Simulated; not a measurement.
Ideal-gas functions of `O[SiH](F)[SiH2]Cl` at 400 K and 1 bar, from a frequency run at PBE0-D4/def2-TZVP.

Molar mass 130.65 g/mol, point group C1 (symmetry number 1), electronic degeneracy 1, moments of inertia 135.031, 366.584, 407.919 u Å². Harmonic wavenumbers (cm⁻¹, unscaled): 36, 88, 149, 258, 330, 353, 416, 482, 536, 674, 765, 791, 832, 861, 897, 940, 962, 2227, 2243, 2254, 3887.

Use S(trans) = R[1.5 ln M + 2.5 ln T − 1.1517]; rotational temperatures θ = 24.2544 K / I; S(rot) = R[ln(√π/σ · √(T³/θAθBθC)) + 1.5]; for each mode x = 1.438777 ν̃/T, S = R[x/(eˣ − 1) − ln(1 − e⁻ˣ)] and H = RT x/(eˣ − 1); 1 cm⁻¹ = 0.0119627 kJ/mol; R = 8.31446 J/(mol·K).

**Question.** By hand: the entropy, in J/(mol·K).

**Answer.** Translation 175.7. Rotation: θ = 0.1796, 0.0662, 0.0595 K, giving 122.1. Vibration, mode by mode: 25.32, 17.91, 13.60, 9.23, 7.36, 6.87, 5.70, 4.71, 4.04, 2.73, 2.11, 1.96, 1.74, 1.60, 1.45, 1.28, 1.20, 0.02, 0.02, 0.02, 0.00, in all 108.9. Electronic 0.0. Sum 406.7 J/(mol·K).

**Question.** By hand: H − E and G − E in kJ/mol, counted from the electronic energy.

**Answer.** Zero-point energy ½ × 19981 × 0.0119627 = 119.5; thermal vibration 21.9; translation, rotation and pV give 4 RT = 13.3. H − E = 154.7 kJ/mol, and G − E = 154.7 − 400 × 406.7/1000 = -8.0 kJ/mol.

Vibration gives 27 % of the entropy, 56.8 J/(mol·K) of it from the modes under 150 cm⁻¹: soft modes count most, and the harmonic formula is weakest for them. The sum counts one conformer and one mirror image; others add a mixing term.

Wall-clock times of runs on this molecule (9 atoms): PBE0-D4/def2-TZVP relaxation, 27 s; PBE0-D4/def2-TZVP vibrational analysis, 95 s. They ran on 4 threads (processor not recorded). The program was a development build.
